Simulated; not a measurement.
The gradient vanishes at this geometry of SiHF.

```xyz
3

Si     0.0032    -0.0324     0.5637
H     -0.8033    -1.0021    -0.2294
F      0.8000     1.0345    -0.3344
```
Charge 0, spin multiplicity 3.

Minimum or saddle, according to CAM-B3LYP/def2-TZVP, unrestricted as run?

Minimum. Modes (cm⁻¹): 671, 876, 2124. At this level the state lies 37.9 kcal/mol above the end found at multiplicity 1. At this point <S²> = 2.00.
